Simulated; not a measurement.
A nudged elastic band was laid between two geometries of CH5AlSeSi (9 atoms, charge 0, multiplicity 1).

All numbers below come from RKS B3LYP-D4/def2-SVP.

```json
{
  "movable images": "5",
  "climbing image": "yes",
  "spring": "5.0 eV/Å²",
  "optimiser": "quadratic models (default)",
  "start path": "through a guess of the saddle point",
  "force threshold": "0.05 eV/Å",
  "iteration limit": "60",
  "end points": "relaxed"
}
```

Image 0:

```xyz
9
Properties=species:S:1:pos:R:3
Al -0.998 1.171 -0.919
Si 1.160 0.305 -0.109
C 0.402 -0.910 1.119
Se -0.608 -1.326 -0.577
H -1.135 1.514 -2.456
H -1.861 1.805 0.247
H 2.429 -0.278 -0.656
H -0.269 -0.531 1.898
H 0.968 -1.794 1.436
```

Image 6:

```xyz
9
Properties=species:S:1:pos:R:3
Al -0.997 1.173 -0.920
Si 1.159 0.305 -0.107
C 0.404 -0.911 1.122
Se -0.611 -1.323 -0.573
H -1.863 1.814 0.239
H -1.133 1.503 -2.461
H 2.426 -0.277 -0.657
H -0.265 -0.532 1.903
H 0.968 -1.797 1.437
```

**Question.** Which bonds break or form, and what moves?

**Answer.** No bond is made or broken. The dihedral H6–Al1–Si2–Se4 goes from 103 to -98°. The two ends are copies of one structure, up to a mirror image or an exchange of like atoms.

**Question.** What energy profile does the band end with?

**Answer.** The run converged. The highest image is number 2 of 0 to 6, 13.5 kcal/mol above the ends, which have the same energy within 2 meV. A vibrational analysis at the climbing image gives one clearly imaginary mode, 128i cm⁻¹: a first-order saddle point.

```
image  path coordinate (Å)  energy (kcal/mol)  dihedral H6–Al1–Si2–Se4 (°)
    0                 0.00                0.0                          103
    1                 1.27               11.2                          114
    2                 2.54               13.5                          148
    3                 3.61               12.9                         -176
    4                 4.67               11.5                         -139
    5                 5.74                8.2                         -116
    6                 6.80                0.0                          -98
```

**Question.** What is the geometry of the highest image?

**Answer.** 
```xyz
9
Properties=species:S:1:pos:R:3
Al -0.930 1.627 -0.934
Si 0.743 -0.037 -0.279
C 0.341 -1.223 1.117
Se 0.130 -2.209 -0.636
H -1.917 1.308 -2.129
H -1.047 2.999 -0.145
H 2.205 0.243 -0.412
H -0.600 -1.138 1.673
H 1.163 -1.615 1.727
```

**Question.** What are the harmonic wavenumbers there?

**Answer.** 128i, 84, 129, 341, 412, 437, 473, 551, 576, 696, 749, 776, 822, 902, 960, 1393, 1921, 1947, 2184, 3105, 3198 cm⁻¹.

Run time: 76 s on 2 threads of Intel(R) Xeon(R) 6975P-C (Granite Rapids), with other jobs on the host, peak memory 0.3 GiB.
